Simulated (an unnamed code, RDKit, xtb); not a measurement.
Molecule: sum formula SiNH, charge 0, multiplicity 1. SMILES: [NH+]#[Si-]

Atoms: H1, N2, Si3. Bonds: H1-N2, N2-Si3.

Optimised bond lengths (Å) and angles (degrees) at several levels: MMFF94 with RDKit; GFN1-xTB with xtb; SVWN5/def2-TZVP with the unnamed code; B3LYP-D3(BJ)/def2-TZVP with the unnamed code; MP2/def2-TZVP with the unnamed code.

```json
[
 {"coordinate": "H1-N2", "MMFF94": "1.019", "GFN1-xTB": "1.001", "SVWN5/def2-TZVP": "[?]", "B3LYP-D3(BJ)/def2-TZVP": "1.000", "MP2/def2-TZVP": "1.004"},
 {"coordinate": "N2-Si3", "MMFF94": "1.753", "GFN1-xTB": "1.577", "SVWN5/def2-TZVP": "[?]", "B3LYP-D3(BJ)/def2-TZVP": "1.550", "MP2/def2-TZVP": "1.563"},
 {"coordinate": "H1-N2-Si3", "MMFF94": "180.0", "GFN1-xTB": "180.0", "SVWN5/def2-TZVP": "180.0", "B3LYP-D3(BJ)/def2-TZVP": "180.0", "MP2/def2-TZVP": "180.0"}
]
```

Question: Fill in the missing entries.

Answer: 
- H1-N2, SVWN5/def2-TZVP: 1.012
- N2-Si3, SVWN5/def2-TZVP: 1.552
